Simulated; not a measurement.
CH5F2O3Ta (`C[O][Ta]([OH])([OH])([F])[F]`) at its PBE0-D4/def2-TZVP geometry, where that method's forces vanish. Total charge 0; spin multiplicity 1. Ta: def2 effective core potential.

```xyz
12

C     1.3798    0.4762    1.7118
O     0.6836    0.0117    0.6030
Ta   -0.3926   -0.4563   -0.8359
O    -1.8739   -0.8137    0.3133
O    -0.2077    1.2767   -1.6136
F     0.7106   -1.8638   -1.4091
F    -1.5785   -0.8558   -2.2942
H     0.7549    0.3891    2.6048
H     1.6512    1.5254    1.5659
H     2.2901   -0.1124    1.8532
H    -2.7153   -1.0514   -0.0857
H    -0.7023    1.4743   -2.4135
```

Task: What forces (eV/Å) does r2SCAN-D4/def2-TZVPP give on these atoms? (An estimate is asked.)

Result: the program gave:
```
C1   0.138  0.090  0.217
O2   0.075  0.012  0.078
Ta3 -0.089 -0.136 -0.224
O4  -0.129 -0.032  0.168
O5   0.056  0.201 -0.047
F6   0.071 -0.094 -0.041
F7  -0.079 -0.030 -0.101
H8   0.009  0.003 -0.005
H9   0.000 -0.009  0.006
H10 -0.007  0.009  0.003
H11 -0.024 -0.008 -0.026
H12 -0.022 -0.006 -0.028
```

Wall-clock times of runs on this molecule (12 atoms): PBE0-D4/def2-TZVPP single point, 2.2 s; r2SCAN-D4/def2-TZVPP single point, 2.9 s; PBE0-D4/def2-TZVP relaxation, 21 s. They ran on one NVIDIA H100 GPU, with 2 threads of AMD EPYC 7R13. The hosts and some GPUs were shared, and the program was a development build.
